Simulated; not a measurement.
Results of a calculation; reference values are marked as such.
Exchange energies: the exact (Fock) value of the Kohn-Sham orbitals and density-functional approximations, as 100 (|E| - |E exact|)/|E exact|, negative where the magnitude is too small. Species: O4+ [He] 2s2; Po+ [Hg] 6p3. Code: a radial shooting solver on a logarithmic mesh with Libxc functionals. Model: non-relativistic Kohn-Sham, PBE, spin-polarised, spherical densities, point nucleus. Every spin shell is full or empty, so the densities are truly spherical. Functionals are evaluated on that one density, not self-consistently.

functional            O4+       Po+
exact (hartree)  -5.94578  -372.978
LDA                -12.69     -3.75
B88                 -0.13     +0.04
PBEsol              -5.21     -1.79
revPBE              +0.27     -0.29
RPBE                +0.60     -0.25
PW86                +0.75     -0.43
WC                  -2.97     -0.64
SOGGA               -5.35     -1.80
APBE                +0.63     +0.21
revTPSS             +0.31     -0.92

Timing: of two timed runs behind this, the shorter needed 0.13 s of wall time and the longer 0.45 s, on one thread (processor not recorded).
